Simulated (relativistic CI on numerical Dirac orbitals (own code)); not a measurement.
**Line list: Forbidden lines, Fl²⁶⁺**

Calculated at this level of theory: Dirac-Coulomb-Breit CI, KLI orbitals optimised for each configuration, QED by a radiative potential, unscaled Slater integrals (own radial code, finite nucleus).

Configurations in the expansion (outside the closed core [Kr] 4d10 4f14 5p6 5d10): 5s2.5f8.6s2, 5s2.5f10, 5s2.5f9.6s, 5s2.5f7.6s2.7s, 5s.5f9.6s2, 5s.5f10.6s, 5f10.6s2. The list is cut by size and lacks configurations that can hold low levels.

| λ vac (Å) | Lower | Upper | Type | A (s⁻¹) | E lower (cm⁻¹) | E upper (cm⁻¹) |
| --- | --- | --- | --- | --- | --- | --- |
| 1039.0 | 5s2.5f8.6s2 5D_4 [2] | 5s2.5f8.6s2 5D_3 [22] | M1 | 7.52e+02 | 6873.1 | 103123.6 |
| 1048.2 | 5s2.5f8.6s2 5G_6 [1] | 5s2.5f8.6s2 3I_7 [19] | M1 | 2.35e+02 | 0.0 | 95398.8 |
| 1131.9 | 5s2.5f8.6s2 5G_6 [1] | 5s2.5f8.6s2 3H_5 [16] | M1 | 2.59e+03 | 0.0 | 88347.0 |
| 1227.4 | 5s2.5f8.6s2 5D_4 [2] | 5s2.5f8.6s2 3H_5 [16] | M1 | 2.22e+03 | 6873.1 | 88347.0 |
| 1228.7 | 5s2.5f8.6s2 5G_6 [1] | 5s2.5f8.6s2 3G_5 [12] | M1 | 3.43e+03 | 0.0 | 81385.5 |
| 1230.6 | 5s2.5f8.6s2 3P_2 [3] | 5s2.5f8.6s2 3D_2 [24] | M1 | 2.65e+03 | 25816.1 | 107074.2 |
| 1259.9 | 5s2.5f8.6s2 5D_4 [2] | 5s2.5f8.6s2 3G_3 [15] | M1 | 1.72e+03 | 6873.1 | 86243.6 |
| 1293.5 | 5s2.5f8.6s2 3P_2 [3] | 5s2.5f8.6s2 5D_3 [22] | M1 | 1.16e+03 | 25816.1 | 103123.6 |
| 1354.5 | 5s2.5f8.6s2 5G_6 [1] | 5s2.5f8.6s2 3I_7 [11] | M1 | 2.12e+03 | 0.0 | 73828.5 |
| 1513.7 | 5s2.5f8.6s2 3P_2 [3] | 5s2.5f8.6s2 3F_2 [18] | M1 | 2.30e+03 | 25816.1 | 91877.6 |
| 1616.7 | 5s2.5f8.6s2 7F_5 [4] | 5s2.5f8.6s2 3H_4 [26] | M1 | 7.62e+02 | 46530.2 | 108385.2 |
| 1622.2 | 5s2.5f8.6s2 7F_5 [4] | 5s2.5f8.6s2 7F_4 [25] | M1 | 3.25e+03 | 46530.2 | 108175.7 |
| 1654.9 | 5s2.5f8.6s2 3P_2 [3] | 5s2.5f8.6s2 3G_3 [15] | M1 | 8.61e+02 | 25816.1 | 86243.6 |
| 1659.5 | 5s2.5f8.6s2 5D_4 [2] | 5s2.5f8.6s2 5D_4 [9] | M1 | 5.19e+03 | 6873.1 | 67133.5 |
| 1815.0 | 5s2.5f8.6s2 7F_3 [7] | 5s2.5f8.6s2 3H_4 [26] | M1 | 4.63e+02 | 53289.7 | 108385.2 |
| 1822.0 | 5s2.5f8.6s2 7F_3 [7] | 5s2.5f8.6s2 7F_4 [25] | M1 | 1.13e+03 | 53289.7 | 108175.7 |
| 1859.3 | 5s2.5f8.6s2 7F_3 [7] | 5s2.5f8.6s2 3D_2 [24] | M1 | 1.41e+03 | 53289.7 | 107074.2 |
| 1881.0 | 5s2.5f8.6s2 5G_6 [1] | 5s2.5f8.6s2 7F_6 [6] | M1 | 5.45e+03 | 0.0 | 53163.8 |
| 1883.2 | 5s2.5f8.6s2 7F_6 [6] | 5s2.5f8.6s2 5H_6 [23] | M1 | 1.82e+03 | 53163.8 | 106263.9 |
| 1888.0 | 5s2.5f8.6s2 7F_5 [4] | 5s2.5f8.6s2 7F_4 [21] | M1 | 4.85e+03 | 46530.2 | 99496.1 |
| 2149.1 | 5s2.5f8.6s2 5G_6 [1] | 5s2.5f8.6s2 7F_5 [4] | M1 | 2.84e+03 | 0.0 | 46530.2 |
| 2154.4 | 5s2.5f8.6s2 5D_4 [2] | 5s2.5f8.6s2 7F_3 [7] | M1 | 4.10e+03 | 6873.1 | 53289.7 |
| 2164.2 | 5s2.5f8.6s2 7F_3 [7] | 5s2.5f8.6s2 7F_4 [21] | M1 | 7.96e+02 | 53289.7 | 99496.1 |
| 2172.0 | 5s2.5f8.6s2 7F_3 [7] | 5s2.5f8.6s2 5P_2 [20] | M1 | 3.03e+03 | 53289.7 | 99331.0 |
| 2321.3 | 5s2.5f8.6s2 5D_1 [8] | 5s2.5f8.6s2 3D_2 [24] | M1 | 7.60e+02 | 63994.3 | 107074.2 |
| 2521.6 | 5s2.5f8.6s2 5D_4 [2] | 5s2.5f8.6s2 7F_5 [4] | M1 | 9.49e+02 | 6873.1 | 46530.2 |
| 2619.3 | 5s2.5f8.6s2 3P_2 [3] | 5s2.5f8.6s2 5D_1 [8] | M1 | 3.28e+03 | 25816.1 | 63994.3 |
| 2812.4 | 5s2.5f8.6s2 7F_6 [6] | 5s2.5f8.6s2 3H_6 [17] | M1 | 2.27e+02 | 53163.8 | 88720.6 |
| 2869.0 | 5s2.5f8.6s2 7F_5 [4] | 5s2.5f8.6s2 3G_5 [12] | M1 | 2.78e+02 | 46530.2 | 81385.5 |
| 3639.9 | 5s2.5f8.6s2 3P_2 [3] | 5s2.5f8.6s2 7F_3 [7] | M1 | 5.06e+02 | 25816.1 | 53289.7 |

Terms are leading LS components. Brackets give the number of a level in order of energy, since labels repeat. The list gives strong lines, with weight on those to low levels, among the lowest 200 of 2371 levels, so that lines to higher ones, which can be the strongest, are missing. Levels whose partners in the same complex of configurations lie outside the list can be far off, and so can their lines. Rates are taken at the computed energies, electric ones in the length gauge.

At this charge energies of transitions that change n are usually good to better than 1 %, and those within a shell (Δn = 0) to a few per cent. Terms inside the open d or f shell come out 10 to 20 % too wide with unscaled integrals.

From the table, what is the radiative lifetime of 5s2.5f8.6s2 3D_2?

The listed rates from this level add up to about 4.83e+03 s⁻¹, 100 % of its decay; with all channels τ = 2.07e-04 s.

LS names give the leading component of a level, which can be under half, so a name can repeat, a term be missing and a line seem to break the LS rules.

The calculation behind this took 1.7 s on one thread (processor not recorded).
